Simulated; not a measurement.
Values are calculated unless marked as measured or tabulated.
Problem. Lr V, 99 electrons, occupied as [Rn] 5f13. Code: a radial shooting solver on a logarithmic mesh with Libxc functionals. Model: scalar-relativistic Kohn-Sham, LDA (Slater exchange, Perdew-Wang correlation), spin-unpolarised, spherical densities, point nucleus. Some entries of the table are withheld. Estimate them.

orbital,occ.,eigenvalue (Ry),<1/r> (bohr^-1)
1s,2,-11339.62,154.7
2s,2,-2221.426,36.44
2p,6,-1754.199,27.98
3s,2,-582.6143,13.21
3p,6,-456.3527,10.89
3d,10,-366.9235,9.950
4s,2,-160.1414,5.787
4p,6,(1),(2)
4d,10,-85.12593,4.400
4f,14,-51.32862,4.059
5s,2,-40.06121,2.701
5p,6,(3),(4)
5d,10,-14.89521,1.909
6s,2,-8.38558,1.158
6p,6,-5.21274,0.8965
5f,13,-4.07135,1.383

Solution. 
(1) 4p eigenvalue (Ry): -119.1860
(2) 4p <1/r> (bohr^-1): 4.885
(3) 5p eigenvalue (Ry): -26.76566
(4) 5p <1/r> (bohr^-1): 2.265

Run time: the calculation behind this took 0.21 s on one thread (processor not recorded).
